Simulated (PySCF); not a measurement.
PySCF input for Al(Cl)(Me)(SH) (CH4AlClS), SMILES [CH3][Al]([SH])[Cl], CAM-B3LYP/def2-TZVP. The structure is a stationary point at PBE0-D3(BJ)/def2-SVP. One conformer was computed; it need not be the lowest.

```python
import numpy as np
from pyscf import gto, scf, dft, lo
from pyscf.data import radii
from pyscf.prop.polarizability import rks as pol

mol = gto.M(
    atom='''
    Al   -0.14318775   -0.12010536    0.29991962
    Cl    1.84047897   -0.63409497   -0.18821958
    C    -0.95631578   -0.76792968    1.93627329
    H    -0.97783559   -1.87025923    1.93904117
    H    -1.98553410   -0.40549323    2.08008415
    H    -0.35763207   -0.45727677    2.80827580
    S    -1.13014371    1.15471841   -1.16737912
    H    -2.28550576    1.20609700   -0.46619731
    ''',
    basis='def2-TZVP',
    charge=0,
    spin=0,
    max_memory=1600,
    verbose=4,
)
mf = dft.RKS(mol, xc='cam-b3lyp').density_fit(auxbasis='def2-universal-jkfit')
mf.grids.level = 3
mf.conv_tol = 1e-10
mf.max_cycle = 100
mf.kernel()
mf.analyze()

# [left out here: the lines that compute and print the populations, bond orders and multipoles]
```

Log of the run:

```
[...]
MO #60  energy= 0.530732419130386  occ= 0
MO #61  energy= 0.551183879671398  occ= 0
MO #62  energy= 0.575177295551548  occ= 0
MO #63  energy= 0.588345131408102  occ= 0
MO #64  energy= 0.606434878189065  occ= 0
MO #65  energy= 0.62850872392159   occ= 0
MO #66  energy= 0.630283029695109  occ= 0
MO #67  energy= 0.6540918691632    occ= 0
MO #68  energy= 0.721848591479002  occ= 0
MO #69  energy= 0.758490888398224  occ= 0
MO #70  energy= 0.764263537844474  occ= 0
MO #71  energy= 0.795239693311522  occ= 0
MO #72  energy= 0.817145800532426  occ= 0
MO #73  energy= 0.830361237231475  occ= 0
MO #74  energy= 0.835856226974396  occ= 0
MO #75  energy= 0.844645282234719  occ= 0
MO #76  energy= 0.909468060059648  occ= 0
MO #77  energy= 0.951966595010799  occ= 0
MO #78  energy= 0.957662642761546  occ= 0
MO #79  energy= 0.991336751203651  occ= 0
MO #80  energy= 1.00326513125292   occ= 0
MO #81  energy= 1.01467464358299   occ= 0
MO #82  energy= 1.05671585071565   occ= 0
MO #83  energy= 1.11653321953968   occ= 0
MO #84  energy= 1.1373120790095    occ= 0
MO #85  energy= 1.15131506552819   occ= 0
MO #86  energy= 1.16956548974547   occ= 0
MO #87  energy= 1.23286030210842   occ= 0
MO #88  energy= 1.31865852641443   occ= 0
MO #89  energy= 1.44085712915634   occ= 0
MO #90  energy= 1.50494314565519   occ= 0
MO #91  energy= 1.54452661391007   occ= 0
MO #92  energy= 1.55066474187192   occ= 0
MO #93  energy= 1.57454070498627   occ= 0
MO #94  energy= 1.58795527695942   occ= 0
MO #95  energy= 1.59967753260456   occ= 0
MO #96  energy= 1.63621353935833   occ= 0
MO #97  energy= 1.64838255211222   occ= 0
MO #98  energy= 1.6651732490363    occ= 0
MO #99  energy= 1.6937373571285    occ= 0
MO #100 energy= 1.79733615008335   occ= 0
MO #101 energy= 1.79897669991341   occ= 0
MO #102 energy= 1.82905757001685   occ= 0
MO #103 energy= 1.83385437561494   occ= 0
MO #104 energy= 1.86149171753398   occ= 0
MO #105 energy= 1.86399276043895   occ= 0
MO #106 energy= 1.88095680762957   occ= 0
MO #107 energy= 1.909365277285     occ= 0
MO #108 energy= 1.93000975710584   occ= 0
MO #109 energy= 1.95313742347938   occ= 0
MO #110 energy= 1.95822221935476   occ= 0
MO #111 energy= 1.9851481228357    occ= 0
MO #112 energy= 2.00079439680787   occ= 0
MO #113 energy= 2.02971465961986   occ= 0
MO #114 energy= 2.10366255190353   occ= 0
MO #115 energy= 2.10719954218555   occ= 0
MO #116 energy= 2.12350046774737   occ= 0
MO #117 energy= 2.15741320174009   occ= 0
MO #118 energy= 2.16707854204886   occ= 0
MO #119 energy= 2.16991949547892   occ= 0
MO #120 energy= 2.23395591252425   occ= 0
MO #121 energy= 2.24422008577289   occ= 0
MO #122 energy= 2.26569483776547   occ= 0
MO #123 energy= 2.27053324421191   occ= 0
MO #124 energy= 2.30449018722251   occ= 0
MO #125 energy= 2.3131524358793    occ= 0
MO #126 energy= 2.33383761987668   occ= 0
MO #127 energy= 2.35754310939977   occ= 0
MO #128 energy= 2.37095408921603   occ= 0
MO #129 energy= 2.37290751667331   occ= 0
MO #130 energy= 2.41494802298599   occ= 0
MO #131 energy= 2.42792890456236   occ= 0
MO #132 energy= 2.48801195164752   occ= 0
MO #133 energy= 2.54232394833075   occ= 0
MO #134 energy= 2.62620926771316   occ= 0
MO #135 energy= 2.6531385478789    occ= 0
MO #136 energy= 2.6787853687188    occ= 0
MO #137 energy= 2.7484825308246    occ= 0
MO #138 energy= 2.81236146257646   occ= 0
MO #139 energy= 2.91310793781994   occ= 0
MO #140 energy= 2.9567898831517    occ= 0
MO #141 energy= 2.99531000030684   occ= 0
MO #142 energy= 3.20521349762573   occ= 0
MO #143 energy= 3.24152727667903   occ= 0
MO #144 energy= 3.25018306322499   occ= 0
MO #145 energy= 3.31306944264579   occ= 0
MO #146 energy= 3.37860246148457   occ= 0
MO #147 energy= 3.42473347580582   occ= 0
MO #148 energy= 3.60145342342953   occ= 0
MO #149 energy= 3.60554350194141   occ= 0
MO #150 energy= 3.65211643308788   occ= 0
MO #151 energy= 4.27912946565845   occ= 0
MO #152 energy= 4.28006870226494   occ= 0
MO #153 energy= 4.39421364479189   occ= 0
MO #154 energy= 7.89078251145493   occ= 0
MO #155 energy= 8.90758014087564   occ= 0
MO #156 energy= 9.03236227061113   occ= 0
MO #157 energy= 9.2011591003312    occ= 0
MO #158 energy= 9.23384191406981   occ= 0
MO #159 energy= 9.51737382260561   occ= 0
MO #160 energy= 9.60993371703859   occ= 0
MO #161 energy= 10.7842478777269   occ= 0
MO #162 energy= 10.8400818630172   occ= 0
MO #163 energy= 11.0591810790149   occ= 0
MO #164 energy= 18.7615922125424   occ= 0
MO #165 energy= 22.1840252857484   occ= 0
MO #166 energy= 24.8939237999478   occ= 0
 ** Mulliken pop on meta-lowdin orthogonal AOs  **
 ** Mulliken pop  **
pop of  0 Al 1s           1.99997
pop of  0 Al 2s           1.99945
pop of  0 Al 3s           0.80213
pop of  0 Al 4s           0.00815
pop of  0 Al 5s           0.00024
pop of  0 Al 2px          1.99978
pop of  0 Al 2py          1.99975
pop of  0 Al 2pz          1.99979
pop of  0 Al 3px          0.43056
pop of  0 Al 3py          0.36952
pop of  0 Al 3pz          0.50475
pop of  0 Al 4px          0.01066
pop of  0 Al 4py          0.00525
pop of  0 Al 4pz          0.00957
pop of  0 Al 5px          0.00087
pop of  0 Al 5py          0.00047
pop of  0 Al 5pz          0.00071
pop of  0 Al 6px          0.00031
pop of  0 Al 6py          0.00017
pop of  0 Al 6pz          0.00033
pop of  0 Al 3dxy         0.00725
pop of  0 Al 3dyz         0.00409
pop of  0 Al 3dz^2        0.00533
pop of  0 Al 3dxz         0.00875
pop of  0 Al 3dx2-y2      0.00817
pop of  0 Al 4dxy         0.00088
pop of  0 Al 4dyz         0.00112
pop of  0 Al 4dz^2        0.00153
pop of  0 Al 4dxz         0.00167
pop of  0 Al 4dx2-y2      0.00145
pop of  0 Al 4f-3         0.00079
pop of  0 Al 4f-2         0.00084
pop of  0 Al 4f-1         0.00027
pop of  0 Al 4f+0         0.00040
pop of  0 Al 4f+1         0.00093
pop of  0 Al 4f+2         0.00067
pop of  0 Al 4f+3         0.00085
pop of  1 Cl 1s           1.99999
pop of  1 Cl 2s           1.99969
pop of  1 Cl 3s           1.82134
pop of  1 Cl 4s           0.00049
pop of  1 Cl 5s           0.00018
pop of  1 Cl 2px          1.99990
pop of  1 Cl 2py          1.99991
pop of  1 Cl 2pz          1.99991
pop of  1 Cl 3px          1.70837
pop of  1 Cl 3py          1.88467
pop of  1 Cl 3pz          1.90191
pop of  1 Cl 4px          0.00080
pop of  1 Cl 4py          0.00084
pop of  1 Cl 4pz          0.00143
pop of  1 Cl 5px          0.00034
pop of  1 Cl 5py          0.00010
pop of  1 Cl 5pz          0.00011
pop of  1 Cl 6px          0.00004
pop of  1 Cl 6py          0.00011
pop of  1 Cl 6pz          0.00015
pop of  1 Cl 3dxy         0.00404
pop of  1 Cl 3dyz         0.00055
pop of  1 Cl 3dz^2        0.00246
pop of  1 Cl 3dxz         0.00358
pop of  1 Cl 3dx2-y2      0.00623
pop of  1 Cl 4dxy         0.00034
pop of  1 Cl 4dyz         0.00006
pop of  1 Cl 4dz^2        0.00020
pop of  1 Cl 4dxz         0.00031
pop of  1 Cl 4dx2-y2      0.00043
pop of  1 Cl 4f-3         0.00030
pop of  1 Cl 4f-2         0.00010
pop of  1 Cl 4f-1         0.00002
pop of  1 Cl 4f+0         0.00013
pop of  1 Cl 4f+1         0.00024
pop of  1 Cl 4f+2         0.00017
pop of  1 Cl 4f+3         0.00032
pop of  2 C 1s            1.99988
pop of  2 C 2s            1.07724
pop of  2 C 3s            0.00115
pop of  2 C 4s            0.00281
pop of  2 C 5s            0.00028
pop of  2 C 2px           1.15220
pop of  2 C 2py           1.15158
pop of  2 C 2pz           1.25340
pop of  2 C 3px           0.00140
pop of  2 C 3py           0.00128
pop of  2 C 3pz           0.00195
pop of  2 C 4px           0.00025
pop of  2 C 4py           0.00011
pop of  2 C 4pz           0.00023
pop of  2 C 3dxy          0.00076
pop of  2 C 3dyz          0.00041
pop of  2 C 3dz^2         0.00068
pop of  2 C 3dxz          0.00084
pop of  2 C 3dx2-y2       0.00105
pop of  2 C 4dxy          0.00009
pop of  2 C 4dyz          0.00019
pop of  2 C 4dz^2         0.00044
pop of  2 C 4dxz          0.00031
pop of  2 C 4dx2-y2       0.00037
pop of  2 C 4f-3          0.00075
pop of  2 C 4f-2          0.00002
pop of  2 C 4f-1          0.00034
pop of  2 C 4f+0          0.00004
pop of  2 C 4f+1          0.00076
pop of  2 C 4f+2          0.00006
pop of  2 C 4f+3          0.00005
pop of  3 H 1s            0.85790
pop of  3 H 2s            0.00321
pop of  3 H 3s            0.00210
pop of  3 H 2px           0.00003
pop of  3 H 2py           0.00063
pop of  3 H 2pz           0.00015
pop of  4 H 1s            0.86549
pop of  4 H 2s            0.00308
pop of  4 H 3s            0.00208
pop of  4 H 2px           0.00058
pop of  4 H 2py           0.00010
pop of  4 H 2pz           0.00012
pop of  5 H 1s            0.85786
pop of  5 H 2s            0.00323
pop of  5 H 3s            0.00211
pop of  5 H 2px           0.00020
pop of  5 H 2py           0.00009
pop of  5 H 2pz           0.00051
pop of  6 S 1s            1.99999
pop of  6 S 2s            1.99967
pop of  6 S 3s            1.68520
pop of  6 S 4s            0.00170
pop of  6 S 5s            0.00020
pop of  6 S 2px           1.99984
pop of  6 S 2py           1.99989
pop of  6 S 2pz           1.99988
pop of  6 S 3px           1.23296
pop of  6 S 3py           1.73614
pop of  6 S 3pz           1.62634
pop of  6 S 4px           0.00832
pop of  6 S 4py           0.00156
pop of  6 S 4pz           0.00123
pop of  6 S 5px           0.00035
pop of  6 S 5py           0.00026
pop of  6 S 5pz           0.00041
pop of  6 S 6px           0.00016
pop of  6 S 6py           0.00015
pop of  6 S 6pz           0.00014
pop of  6 S 3dxy          0.00161
pop of  6 S 3dyz          0.00792
pop of  6 S 3dz^2         0.00505
pop of  6 S 3dxz          0.01094
pop of  6 S 3dx2-y2       0.00464
pop of  6 S 4dxy          0.00011
pop of  6 S 4dyz          0.00050
pop of  6 S 4dz^2         0.00051
pop of  6 S 4dxz          0.00025
pop of  6 S 4dx2-y2       0.00045
pop of  6 S 4f-3          0.00012
pop of  6 S 4f-2          0.00042
pop of  6 S 4f-1          0.00027
pop of  6 S 4f+0          0.00025
pop of  6 S 4f+1          0.00003
pop of  6 S 4f+2          0.00032
pop of  6 S 4f+3          0.00040
pop of  7 H 1s            0.88180
pop of  7 H 2s            0.00583
pop of  7 H 3s            0.00122
pop of  7 H 2px           0.00327
pop of  7 H 2py           0.00074
pop of  7 H 2pz           0.00146
 [note: PySCF takes these on meta-Lowdin orbitals]
 ** Mulliken atomic charges  **
charge of    0Al =      0.81260
charge of    1Cl =     -0.33973
charge of    2C =     -0.65092
charge of    3H =      0.13598
charge of    4H =      0.12856
charge of    5H =      0.13600
charge of    6S =     -0.32816
charge of    7H =      0.10568
Dipole moment(X, Y, Z, Debye): -1.86773, -0.29459,  1.76575
Mulliken charges [ 0.5155 -0.2507 -0.5477  0.1428  0.1328  0.1431 -0.2813  0.1455] spin [0. 0. 0. 0. 0. 0. 0. 0.]
lowdin charges [-0.4851  0.2809 -0.4948  0.1458  0.1379  0.1457  0.2     0.0698] spin [0. 0. 0. 0. 0. 0. 0. 0.]
meta_lowdin charges [ 0.8126 -0.3397 -0.6509  0.136   0.1286  0.136  -0.3282  0.1057] spin [0. 0. 0. 0. 0. 0. 0. 0.]
IAO charges [ 0.9538 -0.3663 -0.8137  0.1633  0.156   0.1634 -0.3542  0.0976] spin [0. 0. 0. 0. 0. 0. 0. 0.]
bond order Al1-Cl2: Mayer 1.192, Wiberg (Lowdin) 1.979
bond order Al1-C3: Mayer 1.000, Wiberg (Lowdin) 1.211
bond order Al1-H4: Mayer 0.023, Wiberg (Lowdin) 0.118
bond order C3-H4: Mayer 0.944, Wiberg (Lowdin) 0.881
bond order Al1-H5: Mayer 0.017, Wiberg (Lowdin) 0.111
bond order C3-H5: Mayer 0.945, Wiberg (Lowdin) 0.889
bond order Al1-H6: Mayer 0.022, Wiberg (Lowdin) 0.118
bond order C3-H6: Mayer 0.944, Wiberg (Lowdin) 0.881
bond order Al1-S7: Mayer 1.262, Wiberg (Lowdin) 1.802
bond order Al1-H8: Mayer 0.019, Wiberg (Lowdin) 0.132
bond order S7-H8: Mayer 0.939, Wiberg (Lowdin) 0.973
dipole / D [-1.8677 -0.2946  1.7658] traceless quadrupole (Buckingham) / D A [[ 0.411   1.7492 -1.1532]
 [ 1.7492  0.6057  2.881 ]
 [-1.1532  2.881  -1.0168]]
ESP charges [ 0.7241 -0.2692 -0.8162  0.1977  0.1858  0.1992 -0.3975  0.1762]
Isotropic polarizability 66.911612874
Polarizability anisotropy 9.41277554384
 [note: in bohr^3; PySCF takes this from the diagonal elements only, so it depends on the axes. The off-diagonal elements (xy -7.26, xz -0.79, yz -9.59) are left out, and the true, rotation-invariant anisotropy is much larger]
```

Self-consistency was reached.
